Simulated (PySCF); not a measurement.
# Which determinant of BAt lies lowest?

Unrestricted PBE0; PySCF, scalar-relativistic core potentials, basis sets B def2-SVP, At def2-SVP with ECP60. Outer shells of the fragments: B 2s2 2p1; At 5d10 6s2 6p5.

Followed along the bond (rough minima from three points):

| 2Ms+1 | unpaired | ⟨S²⟩ at the start | R at minimum (Å) | Te (eV) |
| --- | --- | --- | --- | --- |
| 1 | none | 0.00 | 2.24 | 0.00 |
| 3 | σ ↑, π ↑ | 2.01 | 2.18 | 1.64 |

Solutions found at the starting distance of 2.240 Å, counted from the lowest of them; the search is not exhaustive and high or unbound solutions are not listed, so other states can lie among these:

```tsv
2Ms+1	unpaired	term	E (eV)	⟨S²⟩	⟨Lz²⟩	μ (D)
1	none	¹Σ⁺	0.00	0.00	0.00	1.46
3	σ ↑, π ↑	³Π	1.66	2.01	1.01	0.68
1	σ ↑, π ↓	mixed	2.34	1.02	1.01	1.31
3	π ↑↑	mixed	4.01	2.01	2.01	4.56
3	π ↑↑	mixed	4.23	2.01	2.01	4.46
1	π ↑↓	mixed	4.26	1.01	2.01	4.43
3	σ ↑↑	³Σ⁺	4.76	2.01	0.00	-1.30
1	π ↑↓	mixed	5.62	1.00	2.01	0.72
1	σ ↑, π ↑↓↓	mixed	6.52	2.01	3.01	4.99
3	σ ↑, π ↑	³Π	6.59	2.00	1.01	2.30
```

A term symbol is given only where ⟨S²⟩ and ⟨Lz²⟩ are close to those of a pure state; real π, δ and φ orbitals otherwise mix terms. A positive dipole means B(−)At(+).

Spin–orbit coupling is left out, which matters for elements this heavy, above all for dissociation energies. Counting both spins, an empty level lies below a filled one in some of these solutions, because spin and occupation are held.

Timing: the PySCF run behind this (2 atoms in its input) took 4.5 s (wall time) on one thread of Arm Neoverse V2. The host was shared, so the time is rough.
